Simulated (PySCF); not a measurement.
# [Ac(NH3)3]3+ at several levels of theory

Computed with PySCF 2.14.0 (density fitting, no spin-orbit coupling) at the geometry relaxed with PBE:

```xyz
13
[Ac(NH3)3]3+ (singlet; a saddle point, relaxed within its symmetry)
Ac    0.0000    0.0000    0.0000
N     2.6505    0.0006    0.0000
H     3.1064   -0.4700    0.8128
H     3.1064   -0.4700   -0.8128
H     3.1061    0.9394    0.0000
N    -1.3258    2.2951    0.0000
H    -1.1462    2.9252    0.8128
H    -1.1462    2.9252   -0.8128
H    -2.3666    2.2203    0.0000
N    -1.3247   -2.2957    0.0000
H    -1.9602   -2.4552    0.8128
H    -1.9602   -2.4552   -0.8128
H    -0.7395   -3.1597    0.0000
```

```tsv
level	basis	state	HOMO (eV)	gap (eV)	charge on Ac1 (e)	population of f-type functions on Ac1 (core shells left out)	dipole about the centre of mass (D)	largest force component (eV/Å)
PBE	Ac Stuttgart RSC 1997 with ECP60, N def2-SVP, H def2-SVP	singlet	-21.58	5.45	1.77	0.21	0.00	0.01
TPSSh	the same	singlet	-22.29	6.68	1.87	0.19	0.00	0.34
B3LYP	the same	singlet	-22.79	7.10	1.87	0.19	0.00	0.44
r2SCAN	the same	singlet	-21.90	6.45	1.90	0.19	0.00	0.33
PBE	Ac Stuttgart RSC 1997 with ECP60, N def2-TZVP, H def2-TZVP	singlet	-21.55	5.43	2.00	0.17	0.00	0.44
```

Charges are Mulliken's, which hang on the basis. The relaxation used the grid (50, 194), these runs (75, 302) or, all-electron (x2c bases, spin-free X2C Hamiltonian), (99, 590).

Question: What does BP86 with Ac Stuttgart RSC 1997 with ECP60, N def2-SVP, H def2-SVP give here?

Answer: state singlet, HOMO (eV) -21.67, gap (eV) 5.68, charge on Ac1 (e) 1.78, population of f-type functions on Ac1 (core shells left out) 0.20, dipole about the centre of mass (D) 0.00, largest force component (eV/Å) 0.05. Time: 12 s on 4 threads of AMD EPYC 7R43 64-Core Processor (Zen 3), with other jobs on the host, from an already converged density.

In the first row's basis the gap widens with exact exchange: 5.5 to 6.4 eV for PBE, BP86, r2SCAN (none); 6.7 to 7.1 eV for TPSSh, B3LYP (a fixed share).
